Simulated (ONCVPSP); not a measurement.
**americium: one change to an ONCV potential, before and after**

```
Element                 : americium (Am)
Generator               : ONCVPSP 4.0.1
Type                    : optimised norm-conserving Vanderbilt (ONCV)
Functional              : PW91
Relativity              : scalar-relativistic
Frozen core             : [Xe] 4f14 5d10 5f6
Valence charge          : 11
Reference configuration : 6s2 6p6 6d1 7s1 7p1
Partial waves           : 6s+7s: rc 2.20 bohr, ncon 4, nbas 9, qcut 4.7 1/bohr, 2 projectors; 6p+7p: rc 2.40 bohr, ncon 4, nbas 8, qcut 6.1 1/bohr, 2 projectors; 6d: rc 2.20 bohr, ncon 4, nbas 9, qcut 4.7 1/bohr, local
Local potential         : the d channel
Core correction         : polynomial model core, fcfact 0.25
```

Change: core correction polynomial model core, fcfact 0.62.

Cutoffs: the cutoffs (Ha) at which the residual kinetic energy of the hardest occupied pseudo-wave falls to 1 and 0.1 mHa per electron; they do not see the model core or the augmentation charge, which bear on the density cutoff. Errors are all-electron minus pseudo energies relative to the spin-unpolarised reference configuration.

Question: How do hardness, ghosts and transferability respond?

Answer: The potential gets neither clearly harder nor softer (11 Ha and 14 Ha → 11 Ha and 14 Ha); of the 4 tests that both files solve, the error grows in 1 and shrinks in 0 by more than 15 % and 0.3 meV (median size 3.6 → 3.9 meV); neither file shows a bound ghost. A model core, the more so a compact one, raises the density cutoff, which this test does not measure.

```csv
quantity,base,changed
"cutoff, loose",11 Ha,11 Ha
"cutoff, tight",14 Ha,14 Ha
bound ghosts,none,none
GHOST(+) flags under 300 eV,none,none
"error for 6s2 6p6 6d1 7s2 7p0, meV [ΔE -3.48 eV]",-3.1,-3.6
"error for 6s2 6p6 6d1 7s1 7p0, meV [ΔE 3.60 eV]",-4.1,-4.2
"error for 6s2 6p6 6d1 7s0 7p0, meV [ΔE 16.28 eV]",-46,-47
"error for 6s2 6p6 6d1 7s1.5 7p0, meV [ΔE -0.60 eV]",-0.9,-1.1
s: phases at 2.23 bohr within 0.05 rad from the reference energy up to (Ha; the scan ends near 5),4.1,4.1
p: phases at 2.44 bohr within 0.05 rad from the reference energy up to (Ha; the scan ends near 5),to the end of the scan,to the end of the scan
d: phases at 2.23 bohr within 0.05 rad from the reference energy up to (Ha; the scan ends near 5),2.2,2.2
"rms error of d²Exc/dni dnj with the model core, mHa",2.89,0.67
```

The phases are scanned on a grid, which can step over a narrow ghost, so a range of agreement may be shorter than given.

Two timed runs behind this needed 7 s of wall time each, on one thread (processor not recorded).
